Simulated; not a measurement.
The same redistribution along the group B, Al, Ga, In.

Gas-phase electronic energies from the program, PBE0-D4/def2-TZVP geometries. CCSD(T)/CBS adds triple-zeta CCSD(T) − MP2 to the extrapolated MP2 energy (def2 sets, frozen cores). Functionals use def2-TZVPP. def2 core potentials past Kr. For Ga, Ge, In outer-core shells are correlated without core-valence functions, which leaves a few kJ/mol of doubt a bond. Scalar relativity is left out up to krypton. One conformer a species, not always the lowest.

```
                                                                           reaction  ωB97X-V (kcal/mol)  CCSD(T)/CBS(def2) (kcal/mol)
                            `CB(N)N` + `C[O][Ge][Cl]` → `COB(N)N` + `[CH3][Ge][Cl]`                 3.2                           2.6
`[CH3][Al]([NH2])[NH2]` + `C[O][Ge][Cl]` → `C[O][Al]([NH2])[NH2]` + `[CH3][Ge][Cl]`                -1.9                          -2.7
`[CH3][Ga]([NH2])[NH2]` + `C[O][Ge][Cl]` → `C[O][Ga]([NH2])[NH2]` + `[CH3][Ge][Cl]`                14.4                          14.6
`[CH3][In]([NH2])[NH2]` + `C[O][Ge][Cl]` → `C[O][In]([NH2])[NH2]` + `[CH3][Ge][Cl]`                19.4                          18.6
```

Largest T1 diagnostic: 0.015, for `C[O][In]([NH2])[NH2]`.

Wall times of runs on species here (6 to 12 atoms): PBE0-D4/def2-TZVPP single point (10 runs), 1.9 to 12 s each; PBE0-D4/def2-TZVP vibrational analysis (10 runs), 54 s to 8.5 min each. They ran on 2 to 4 threads of various AMD EPYC, Arm Neoverse and Intel Xeon processors (where recorded). Some hosts were shared, and the program was a development build.
